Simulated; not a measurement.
Values are calculated unless marked as measured or tabulated.
Effect of the nuclear size on the actinium ion Ac62+, [Ar] 3d9. Code: a radial shooting solver on a logarithmic mesh with Libxc functionals. Model: Dirac Kohn-Sham, BLYP, spin-unpolarised, spherical densities, finite nucleus; open shells fill j = l - 1/2 first; Fermi nuclear charge, rms radius 5.6697 fm. The rms radius is varied about that value; shifts are against it.

| rms radius (fm) | total energy shift (eV) | density at nucleus (e/bohr^3) | 1s1/2 shift (meV) | 2s1/2 shift (meV) | 3s1/2 shift (meV) | 3p1/2 shift (meV) | 3d5/2 shift (meV) | 4s1/2 (empty) shift (meV) | 4p1/2 (empty) shift (meV) |
|---|---|---|---|---|---|---|---|---|---|
| 4.8476 | -71.5 | 5.215e+06 | -28200 | -4650 | -1150 | -82.6 | 31.4 | -408 | -32.6 |
| 5.3125 | -31.7 | 4.971e+06 | -12500 | -2060 | -510 | -36.7 | 14.0 | -181 | -14.5 |
| 5.6697 | 0 | 4.804e+06 | 0.000 | 0.000 | 0.000 | 0.000 | 0.000 | 0.000 | 0.000 |
| 6.1573 | 44.9 | 4.601e+06 | 17700 | 2910 | 721 | 52.1 | -19.7 | 256 | 20.5 |
| 6.4124 | 69.1 | 4.503e+06 | 27300 | 4480 | 1110 | 80.2 | -30.4 | 394 | 31.6 |

Slopes of the eigenvalues against <r^2> in GHz/fm^2, as finite differences over the two radii next to the reference (eigenvalue slopes, not the field-shift constants of lines): 1s1/2 755000, 2s1/2 124000, 3s1/2 30700, 3p1/2 2220, 3d5/2 -841, 4s1/2 (empty) 10900, 4p1/2 (empty) 874.

Time and hardware: 5 timed runs behind this took 0.06 to 0.07 s of wall time each (median 0.07 s), on one thread of Arm Neoverse V2. The hosts were shared with other jobs, which can slow a run.
